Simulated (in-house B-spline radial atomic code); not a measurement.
Whole-atom quantities along the 95-electron series, configuration [Rn] 5f9. Computed with an all-electron radial atomic-structure program (B-spline basis): non-relativistic Hartree-Fock, average of the configuration, point nuclei.

This level leaves out relativity, spin-orbit splitting included, which matters for heavy ions.

```json
{"ion": "Bk2+", "Z": "97", "E/Z² (Eh)": "-3.0927", "Σ<r²> (bohr²)": "56.633", "n(0)/Z³ (bohr⁻³)": "0.72297", "Lamb diamagnetic shielding (ppm)": "12630", "repulsion over attraction": "0.15676"}
{"ion": "Cf3+", "Z": "98", "E/Z² (Eh)": "-3.1045", "Σ<r²> (bohr²)": "51.596", "n(0)/Z³ (bohr⁻³)": "0.72324", "Lamb diamagnetic shielding (ppm)": "12798.9", "repulsion over attraction": "0.15611"}
{"ion": "Es4+", "Z": "99", "E/Z² (Eh)": "?", "Σ<r²> (bohr²)": "?", "n(0)/Z³ (bohr⁻³)": "?", "Lamb diamagnetic shielding (ppm)": "?", "repulsion over attraction": "?"}
{"ion": "Fm5+", "Z": "100", "E/Z² (Eh)": "-3.1277", "Σ<r²> (bohr²)": "44.034", "n(0)/Z³ (bohr⁻³)": "0.72375", "Lamb diamagnetic shielding (ppm)": "13135.4", "repulsion over attraction": "0.15469"}
{"ion": "Md6+", "Z": "101", "E/Z² (Eh)": "?", "Σ<r²> (bohr²)": "?", "n(0)/Z³ (bohr⁻³)": "?", "Lamb diamagnetic shielding (ppm)": "?", "repulsion over attraction": "?"}
{"ion": "No7+", "Z": "102", "E/Z² (Eh)": "?", "Σ<r²> (bohr²)": "?", "n(0)/Z³ (bohr⁻³)": "?", "Lamb diamagnetic shielding (ppm)": "?", "repulsion over attraction": "?"}
{"ion": "Lr8+", "Z": "103", "E/Z² (Eh)": "-3.1614", "Σ<r²> (bohr²)": "36.208", "n(0)/Z³ (bohr⁻³)": "0.72451", "Lamb diamagnetic shielding (ppm)": "13638.1", "repulsion over attraction": "0.15238"}
{"ion": "Rf9+", "Z": "104", "E/Z² (Eh)": "-3.1724", "Σ<r²> (bohr²)": "34.178", "n(0)/Z³ (bohr⁻³)": "0.72475", "Lamb diamagnetic shielding (ppm)": "13805.3", "repulsion over attraction": "0.15158"}
{"ion": "Db10+", "Z": "105", "E/Z² (Eh)": "-3.1832", "Σ<r²> (bohr²)": "32.353", "n(0)/Z³ (bohr⁻³)": "0.72499", "Lamb diamagnetic shielding (ppm)": "13972.4", "repulsion over attraction": "0.15078"}
{"ion": "Sg11+", "Z": "106", "E/Z² (Eh)": "-3.1939", "Σ<r²> (bohr²)": "30.704", "n(0)/Z³ (bohr⁻³)": "0.72523", "Lamb diamagnetic shielding (ppm)": "14139.2", "repulsion over attraction": "0.14996"}
```

Q: Fill in the row of Es4+.

A: E/Z² (Eh): -3.1162; Σ<r²> (bohr²): 47.487; n(0)/Z³ (bohr⁻³): 0.7235; Lamb diamagnetic shielding (ppm): 12967.3; repulsion over attraction: 0.15542.

Q: Fill in the row of Md6+.

A: E/Z² (Eh): -3.139; Σ<r²> (bohr²): 41.07; n(0)/Z³ (bohr⁻³): 0.72401; Lamb diamagnetic shielding (ppm): 13303.2; repulsion over attraction: 0.15394.

Q: Fill in the row of No7+.

A: E/Z² (Eh): -3.1503; Σ<r²> (bohr²): 38.487; n(0)/Z³ (bohr⁻³): 0.72426; Lamb diamagnetic shielding (ppm): 13470.8; repulsion over attraction: 0.15317.

Q: With what power of Z does the column «Σ<r²> (bohr²)» change over this range?

A: A fit of the logarithm of its size against log Z from Z = 97 to 106 has slope -6.82. Unscreened non-relativistic hydrogenic orbitals would give -2.

Time and hardware: 10 timed runs behind this needed 0.09 to 0.16 s of wall time each (median 0.14 s), on one thread (processor not recorded).
